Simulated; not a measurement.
The fermium ion Fm98+, configuration [He]. Method: scalar-relativistic Kohn-Sham, PBE, spin-polarised, spherical densities, finite nucleus; Fermi nuclear charge, rms radius 5.89 fm (estimated from 0.836 A^(1/3) + 0.57 fm); computed with a radial shooting solver on a logarithmic mesh with Libxc functionals.

Normalised radial functions P(r) = r R(r), r in bohr:

```
   r/bohr * 1s (the largest magnitude, 7.98, reaches the edge; | marks zero)
 0.001037 |                          *
 0.001115 |                           *
 0.001198 |                            *
 0.001287 |                             *
 0.001395 |                               *
 0.001499 |                                *
 0.001611 |                                 *
 0.001731 |                                   *
  0.00186 |                                    *
 0.001999 |                                     *
 0.002148 |                                       *
 0.002309 |                                        *
 0.002481 |                                         *
 0.002688 |                                           *
 0.002888 |                                            *
 0.003104 |                                             *
 0.003336 |                                               *
 0.003585 |                                                *
 0.003852 |                                                 *
  0.00414 |                                                  *
 0.004449 |                                                   *
 0.004781 |                                                    *
 0.005179 |                                                     *
 0.005566 |                                                     *
 0.005981 |                                                      *
 0.006428 |                                                      *
 0.006908 |                                                      *
 0.007423 |                                                      *
 0.007978 |                                                      *
 0.008573 |                                                     *
 0.009213 |                                                    *
 0.009981 |                                                   *
  0.01073 |                                                  *
  0.01153 |                                                *
  0.01239 |                                               *
  0.01331 |                                             *
  0.01431 |                                          *
  0.01537 |                                        *
  0.01652 |                                     *
  0.01775 |                                   *
  0.01923 |                                *
  0.02067 |                             *
  0.02221 |                          *
  0.02387 |                       *
  0.02565 |                    *
  0.02757 |                 *
  0.02963 |               *
  0.03184 |            *
  0.03421 |          *
  0.03706 |        *
  0.03983 |      *
   0.0428 |    *
    0.046 |   *
  0.04943 |  *
```

1s: eigenvalue -158167 eV, 0 radial nodes, <r> = 0.0119 bohr, 90 % of the charge inside 0.0223 bohr.

The run behind this took 0.04 s of wall time on one thread (processor not recorded).
